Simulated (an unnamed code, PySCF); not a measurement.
C$_{2}$H$_{5}$BBrFO (SMILES CCOB(F)Br), singlet, at a GFN2-xTB geometry, with bond 11-6 at 2.4 times its length. Base run: CASSCF(4,5)/STO-3G run with PySCF.

The PySCF input:
```python
from pyscf import gto, scf, mcscf
import numpy

mol = gto.Mole()
mol.atom = '''
    B    -0.05680950   -0.69704600    0.61954673
    F     0.41402336   -1.60690306    1.45495476
    Br    1.01097497    0.83953746    0.33789736
    O    -1.22421993   -0.91588072    0.06013825
    C    -1.89994439   -0.09613990   -0.88395362
    C    -1.47530487   -0.43957739   -2.30434982
    H    -2.96504593   -0.29410139   -0.73811671
    H    -1.69508243    0.96057327   -0.67364313
    H    -1.64053068   -1.49605602   -2.50050510
    H    -2.05912839    0.14818846   -3.00636919
    H     1.05444038    0.10250816   -2.65723545
'''
mol.basis = 'sto-3g'
mol.verbose = 3
mol.build()

mf = scf.RHF(mol)
mf.kernel()
mc = mcscf.CASSCF(mf, 5, 4)
mc.fix_spin_(ss=0.0)
mc.kernel()
occ = numpy.linalg.eigvalsh(mc.fcisolver.make_rdm1(mc.ci, mc.ncas, mc.nelecas))[::-1]
ss = mc.fcisolver.spin_square(mc.ci, mc.ncas, mc.nelecas)[0]
print('natural occupations', occ.round(4), ' <S^2>', round(ss, 4))
```

Programs used: unnamed code, PySCF; a row that names a program was run with it.

Variants of this job, named by their change:

| change | ΔE vs base (kcal/mol) | natural occupations | <S^2> of the state |
|---|---|---|---|
| base | 0.000 | 1.99 1.30 0.70 0.01 0.00 | 0.00 |
| active space = 2 electrons, 2 orbitals | ? | ? | 0.00 |
| code = unnamed; correction = SC-NEVPT2, all electrons | -118.4 | - | - |
| active space = 4 electrons, 6 orbitals | -0.530 | 1.99 1.30 0.70 0.01 0.00 0.00 | 0.00 |
| active space = 8 electrons, 7 orbitals | ? | ? | 0.00 |
| state_average = 2 states | ? | - | - |
| fix_spin_ = off | 0.000 | 1.99 1.30 0.70 0.01 0.00 | 0.00 |
| start = MP2 natural orbitals | -5.36 | 1.98 1.30 0.70 0.02 0.00 | 0.00 |
| solver = newton | 0.000 | 1.99 1.30 0.70 0.01 0.00 | 0.00 |
| code = unnamed | -5.35 | - | - |
| orbitals = fixed (CASCI) | 14.13 | 2.00 1.32 0.68 0.00 0.00 | 0.00 |

Q: What belongs in the gaps?

A: 
- active space = 2 electrons, 2 orbitals, ΔE vs base (kcal/mol): 6.01
- active space = 2 electrons, 2 orbitals, natural occupations: 1.30 0.70
- active space = 8 electrons, 7 orbitals, ΔE vs base (kcal/mol): -8.80
- active space = 8 electrons, 7 orbitals, natural occupations: 1.99 1.99 1.98 1.30 0.70 0.02 0.02
- state_average = 2 states, ΔE vs base (kcal/mol): 11.19

Active orbitals are taken around the Fermi level unless the row says otherwise; CASSCF can end in different local minima, and two programs can end on different orbitals. State-averaged rows give the lowest state.
